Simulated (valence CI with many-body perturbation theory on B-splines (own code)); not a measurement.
The numbers below are computed, except where a source is named.
# Pb LXI: what the settings do

Method: valence CI with perturbative core correlation (CI+MBPT): four valence electrons over a frozen Dirac-Fock core [Ar], radial functions for each j: 6 s, 6 p, 5 d, 5 f, 1 g, with the one-electron correlation potential Σ1 (screened to all orders), the two-electron term Σ2, the three-electron term Σ3, Breit, model QED; selected single and double excitations, second order for the rest, scaled by the run's own slope (own B-spline code, finite nucleus).

No measured spectrum was set against this ion. As an estimate, large intervals hold to a few tenths of a per cent, small ones and those within an open d or f shell to about a per cent. The list stops below the first excitations out of the core. Only levels of the ground parity were solved; by the run's estimate the other parity begins above the list, which can be wrong where configurations are misplaced.

The reference run has the lowest level (3d3/2^4) J=0 and an ionisation energy of 6442.82 eV. Its largest variational space holds 7846 state functions.

Levels are named by their leading jj configuration (3d3/2^4 stands for four electrons in 3d with j = 3/2), which in mixed levels can hold well under half, so a name can repeat and another be missing. Letters in brackets count levels of one name in rising energy.

Changed runs:
A. correlating orbitals by l 3 3 3 3 1 → 4 4 0 0 0
B. scale of Σ2 1 → 0.8
C. highest l in the core sums 6 → 5
D. correlating orbitals by l 3 3 3 3 1 → 0 0 0 0 0 (bad on purpose)

Excitation energies of the reference run in cm⁻¹, and shifts in cm⁻¹:

```csv
Level,Reference,A,B,C,D
(3d3/2^3 3d5/2) J=1,874847,-1456,-1055,+9.0,-1562
(3d3/2^3 3d5/2) J=4,980148,-667,-1093,+8.1,-779
(3d3/2^3 3d5/2) J=2,1019220,-126,-425,+8.9,-209
(3d3/2^3 3d5/2) J=3,1047900,+40,-503,+8.7,-61
(3d3/2^2 3d5/2^2) J=2 [a],1827010,-1740,-1630,+17,-1893
(3d3/2^2 3d5/2^2) J=0,1829150,-1868,-1559,+17,-2008
(3d3/2^2 3d5/2^2) J=4 [a],1852430,-1951,-2044,+17,-2138
(3d3/2^2 3d5/2^2) J=3 [a],1873150,-1712,-1616,+17,-1904
(3d3/2^2 3d5/2^2) J=5,1900370,-1635,-2099,+17,-1843
(3d3/2^2 3d5/2^2) J=6,1924020,-1546,-2382,+16,-1764
(3d3/2^2 3d5/2^2) J=1,1958600,-628,-834,+17,-761
(3d3/2^2 3d5/2^2) J=3 [b],1978010,-449,-949,+17,-601
Ionisation energy (eV),6442.82,-0.57,-1.81,+0.06,-0.58
```

Timing: 5 timed runs behind this took 12 to 18 s of wall time each (median 16 s), on one thread of Arm Neoverse V1. The hosts were shared with other jobs, which can slow a run.
